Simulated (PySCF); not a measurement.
Someone meant to run CASSCF(6,4)/STO-3G run with PySCF on C3H11NOSi (SMILES CO[Si](C)(C)N), singlet, geometry from GFN2-xTB.

Input for PySCF:
```python
from pyscf import gto, scf, mcscf
import numpy

mol = gto.M(
    atom='''
C     2.21239331   -0.34156992   -0.77647161
O     1.17338413   -0.60906726    0.11912707
Si   -0.34419788    0.02457980    0.15623892
C    -0.29245394    1.90628949    0.43570118
C    -1.30416798   -0.40754181   -1.42911162
N    -1.16889614   -0.69054450    1.49097652
H     2.49423432    0.71385671   -0.74364073
H     3.06961090   -0.95056232   -0.48590807
H     1.92170554   -0.59553999   -1.79893795
H    -1.28267164    2.30648762    0.62112202
H     0.11475066    2.42705857   -0.42645822
H     0.32888601    2.15615604    1.29089898
H    -0.89884834    0.10891629   -2.29474542
H    -2.34981210   -0.13410618   -1.34585395
H    -1.25804778   -1.47322630   -1.63417108
H    -0.84564801   -0.46482102    2.41758320
H    -1.37481766   -1.67505361    1.44220646
''',
    basis='sto-3g',
    verbose=4,
)

mf = scf.RHF(mol)
mf.kernel()
mc = mcscf.CASSCF(mf, 6, 4)
mc.fix_spin_(ss=0.0)
mc.kernel()
occ = numpy.linalg.eigvalsh(mc.fcisolver.make_rdm1(mc.ci, mc.ncas, mc.nelecas))[::-1]
ss = mc.fcisolver.spin_square(mc.ci, mc.ncas, mc.nelecas)[0]
print('natural occupations', occ.round(4), ' <S^2>', round(ss, 4))
```

What the program printed (banner, timings and long lists left out):

```
PySCF version 2.14.0

[INPUT] verbose = 4
[INPUT] num. atoms = 17
[INPUT] num. electrons = 58
[INPUT] charge = 0
[INPUT] spin (= nelec alpha-beta = 2S) = 0
[INPUT] symmetry False subgroup None
[INPUT] Mole.unit = angstrom
[INPUT] Symbol           X                Y                Z      unit          X                Y                Z       unit  Magmom
[...]
nuclear repulsion = 331.846176023429
number of shells = 31
number of NR pGTOs = 135
number of NR cGTOs = 45
basis = sto-3g
ecp = {}

******** <class 'pyscf.scf.hf.RHF'> ********
method = RHF
initial guess = minao
damping factor = 0
level_shift factor = 0
DIIS = <class 'pyscf.scf.diis.CDIIS'>
diis_start_cycle = 1
diis_space = 8
diis_damp = 0
SCF conv_tol = 1e-09
SCF conv_tol_grad = None
SCF max_cycles = 50
direct_scf = True
direct_scf_tol = 1e-13
Set gradient conv threshold to 3.16228e-05
Initial guess from minao.
init E= -532.489748516993
[...]
cycle= 1 E= -531.780822802851  delta_E= 0.709  |g|= 0.534  |ddm|= 4.73
[...]
cycle= 2 E= -531.879349252609  delta_E= -0.0985  |g|= 0.141  |ddm|= 0.927
[...]
cycle= 3 E= -531.885923656155  delta_E= -0.00657  |g|= 0.0279  |ddm|= 0.22
[...]
cycle= 4 E= -531.886360662335  delta_E= -0.000437  |g|= 0.00554  |ddm|= 0.0663
[...]
cycle= 5 E= -531.886377737053  delta_E= -1.71e-05  |g|= 0.00126  |ddm|= 0.0138
[...]
cycle= 6 E= -531.886378843394  delta_E= -1.11e-06  |g|= 0.000213  |ddm|= 0.00396
[...]
cycle= 7 E= -531.886378876024  delta_E= -3.26e-08  |g|= 4.47e-05  |ddm|= 0.00071
[...]
cycle= 8 E= -531.8863788776  delta_E= -1.58e-09  |g|= 1.07e-05  |ddm|= 0.000153
[...]
cycle= 9 E= -531.886378877682  delta_E= -8.19e-11  |g|= 2.5e-06  |ddm|= 3.23e-05
[...]
Extra cycle  E= -531.886378877687  delta_E= -4.55e-12  |g|= 1.03e-06  |ddm|= 5.22e-06
converged SCF energy = -531.886378877687

******** <class 'pyscf.mcscf.mc1step.CASSCF'> ********
CAS (2e+2e, 6o), ncore = 27, nvir = 12
max_cycle_macro = 50
max_cycle_micro = 4
conv_tol = 1e-07
conv_tol_grad = None
orbital rotation max_stepsize = 0.02
orbital rotation threshold for CI restart = 0.01
augmented hessian ah_max_cycle = 30
augmented hessian ah_conv_tol = 1e-12
augmented hessian ah_linear dependence = 1e-14
augmented hessian ah_level shift = 1e-08
augmented hessian ah_start_tol = 2.5
augmented hessian ah_start_cycle = 3
augmented hessian ah_grad_trust_region = 3
kf_trust_region = 3
kf_interval = 4
ci_response_space = 4
ci_grad_trust_region = 3
with_dep4 0
natorb = False
canonicalization = True
sorting_mo_energy = False
[...]
CASCI E = -531.889406381238  S^2 = 0.0000000
[...]
               |grad[o]|=0.00399  |grad[c]|=0.000362  |ddm|=0.00241  |maxRot[o]|=0.0302
macro iter  14 ( 21 JK    4 micro), CASSCF E = -531.912745115564  dE =  1.13056194e-05  S^2 = 0.0000000
               |grad[o]|=0.00297  |grad[c]|=0.00471  |ddm|=0.00393  |maxRot[o]|=0.0193
macro iter  15 ( 21 JK    4 micro), CASSCF E = -531.912998400778  dE = -2.53285215e-04  S^2 = 0.0000000
               |grad[o]|=0.00305  |grad[c]|=0.00134  |ddm|=0.000597  |maxRot[o]|=0.0264
macro iter  16 ( 21 JK    4 micro), CASSCF E = -531.912990999289  dE =  7.40148982e-06  S^2 = 0.0000000
               |grad[o]|=0.00213  |grad[c]|=0.00308  |ddm|=0.0019  |maxRot[o]|=0.00853
macro iter  17 ( 14 JK    3 micro), CASSCF E = -531.913111464180  dE = -1.20464892e-04  S^2 = 0.0000000
               |grad[o]|=0.00218  |grad[c]|=0.000336  |ddm|=0.000721  |maxRot[o]|=0.018
macro iter  18 ( 21 JK    4 micro), CASSCF E = -531.913104992102  dE =  6.47207844e-06  S^2 = 0.0000000
               |grad[o]|=0.00157  |grad[c]|=0.00244  |ddm|=0.00121  |maxRot[o]|=0.00532
macro iter  19 ( 22 JK    4 micro), CASSCF E = -531.913195280114  dE = -9.02880124e-05  S^2 = 0.0000000
               |grad[o]|=0.00162  |grad[c]|=0.000678  |ddm|=0.000322  |maxRot[o]|=0.0191
macro iter  20 ( 17 JK    4 micro), CASSCF E = -531.913194949537  dE =  3.30577564e-07  S^2 = 0.0000000
               |grad[o]|=0.000949  |grad[c]|=0.00156  |ddm|=0.000607  |maxRot[o]|=0.00632
macro iter  21 ( 22 JK    4 micro), CASSCF E = -531.913237003061  dE = -4.20535238e-05  S^2 = 0.0000000
               |grad[o]|=0.000962  |grad[c]|=0.000597  |ddm|=0.000184  |maxRot[o]|=0.0173
macro iter  22 (  4 JK    1 micro), CASSCF E = -531.913243229397  dE = -6.22633627e-06  S^2 = 0.0000000
               |grad[o]|=0.000343  |grad[c]|=0.000747  |ddm|=0.000178  |maxRot[o]|=0.00956
macro iter  23 (  3 JK    1 micro), CASSCF E = -531.913243296754  dE = -6.73574050e-08  S^2 = 0.0000000
               |grad[o]|=4.39e-05  |grad[c]|=0.000157  |ddm|=2.04e-05  |maxRot[o]|=0.00277
1-step CASSCF converged in  23 macro (369 JK  77 micro) steps
CASSCF canonicalization
Density matrix diagonal elements [1.98200870e+00 1.97714261e+00 1.29851177e-02 1.10743292e-02
 8.39909801e-04 1.59493364e-02]
CASSCF energy = -531.913243296754
CASCI E = -531.913243296754  E(CI) = -4.06863459178726  S^2 = 0.0000000
natural occupations [1.9820e+00 1.9772e+00 2.3400e-02 1.5900e-02 1.0000e-03 5.0000e-04]  <S^2> 0.0
```

**Question.** What went wrong, and how is it mended?

**Answer.** The numbers of orbitals and electrons are swapped; PySCF takes orbitals first. The run ends without an error, but with the wrong result: -531.91324 Eh against -531.89895 Eh for the correct input (-8.97 kcal/mol). Mend: CASSCF(mf, 4, 6).
```diff
 mf.kernel()
-mc = mcscf.CASSCF(mf, 6, 4)
+mc = mcscf.CASSCF(mf, 4, 6)
 mc.fix_spin_(ss=0.0)
```
